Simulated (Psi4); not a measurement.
Psi4 was given this input:
```
memory 2 GB

molecule {
1 3
P     0.00000000    0.00000000    0.00000000
}

set {
  basis 6-31g**
  reference uks
  scf_type pk
  puream true
  d_convergence 1e-8
  dft_radial_points 99
  dft_spherical_points 590
}

energy('pbe')
print_variables()
```

Question: Estimate the number of basis functions that Psi4 with PBE/6-31G** returns for this input.

Answer: 18

Question: Give the <S^2> at the level PBE/6-31G**.

Answer: 2.002

Question: What total energy does PBE/6-31G** give?

Answer: -340.6920 Eh

These values belong to the state on which the SCF converged, which isn't shown to be the lowest.
